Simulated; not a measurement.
The plutonium ion Pu70+, configuration [Ar] 3d6. Calculated with a radial shooting solver on a logarithmic mesh with Libxc functionals: Dirac Kohn-Sham, LB94 model potential, spin-unpolarised, spherical densities, finite nucleus; open shells fill j = l - 1/2 first; Fermi nuclear charge, rms radius 5.8948 fm. Some entries of the table are withheld. Estimate them.

orbital  occ.  eigenvalue (eV)  <r^2> (bohr^2)  <1/r> (bohr^-1)
1s1/2       2        -127532.4             (1)            127.4
2s1/2       2              (2)        0.003573            32.53
2p1/2       2              (3)             (4)            32.55
2p3/2       4              (5)             (6)            23.52
3s1/2       2        -10590.80         0.02184            12.25
3p1/2       2        -10281.15             (7)            12.19
3p3/2       4        -9194.340             (8)            9.760
3d3/2       4        -8737.888         0.01793            9.646
3d5/2       2        -8510.686         0.01926            9.167

Answer. 
(1) 1s1/2 <r^2> (bohr^2): 0.0002458
(2) 2s1/2 eigenvalue (eV): -28210.49
(3) 2p1/2 eigenvalue (eV): -27485.07
(4) 2p1/2 <r^2> (bohr^2): 0.002441
(5) 2p3/2 eigenvalue (eV): -23155.73
(6) 2p3/2 <r^2> (bohr^2): 0.003576
(7) 3p1/2 <r^2> (bohr^2): 0.01936
(8) 3p3/2 <r^2> (bohr^2): 0.02451

The calculation behind this took 0.07 s on one thread (processor not recorded).
